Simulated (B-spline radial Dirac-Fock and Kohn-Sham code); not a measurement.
Form factor and incoherent scattering function of U⁴⁸⁺

System: U⁴⁸⁺, 1s2 2s2 2p6 3s2 3p6 3d10 4s2 4p6 4d8.

Level of theory: Dirac-Fock densities; a radial B-spline solver. f₀ is the Fourier transform of the spherical electron density, S the Waller-Hartree incoherent function, and s = sin θ/λ. The electron scattering factor follows from the Mott-Bethe formula f_e = 0.023934 Å⁻¹·(Z − f₀)/s².

| s (Å⁻¹) | f₀ | S | f_e (Å) |
| --- | --- | --- | --- |
| 0 | 44.000 | 0.000 | – |
| 0.1 | 43.836 | 0.137 | 115.275 |
| 0.12 | 43.764 | 0.196 | 80.172 |
| 0.14 | 43.680 | 0.267 | 59.005 |
| 0.17 | 43.529 | 0.391 | 40.142 |
| 0.2 | 43.350 | 0.539 | 29.110 |
| 0.24 | 43.069 | 0.770 | 20.332 |
| 0.29 | 42.652 | 1.110 | 14.044 |
| 0.35 | 42.058 | 1.588 | 9.758 |
| 0.41 | 41.371 | 2.134 | 7.209 |
| 0.5 | 40.182 | 3.059 | 4.961 |
| 0.59 | 38.833 | 4.083 | 3.656 |
| 0.71 | 36.841 | 5.547 | 2.619 |
| 0.85 | 34.343 | 7.317 | 1.910 |
| 1.01 | 31.410 | 9.328 | 1.422 |
| 1.21 | 27.866 | 11.728 | 1.048 |
| 1.45 | 24.085 | 14.394 | 0.773 |
| 1.73 | 20.549 | 17.222 | 0.571 |
| 2.07 | 17.467 | 20.272 | 0.416 |
| 2.48 | 14.967 | 23.363 | 0.300 |
| 2.97 | 12.759 | 26.259 | 0.215 |
| 3.55 | 10.472 | 28.890 | 0.155 |
| 4.24 | 8.156 | 31.355 | 0.112 |

f₀ starts at the number of electrons, 44, and has fallen to half at s ≈ 1.62 Å⁻¹. The sum of ⟨r²⟩ over the electrons is 2.231 bohr². For an ion f_e diverges as s goes to zero, because of the net charge.

Values without a named source are computed, but for edge energies of neutral atoms, which are taken from tables.
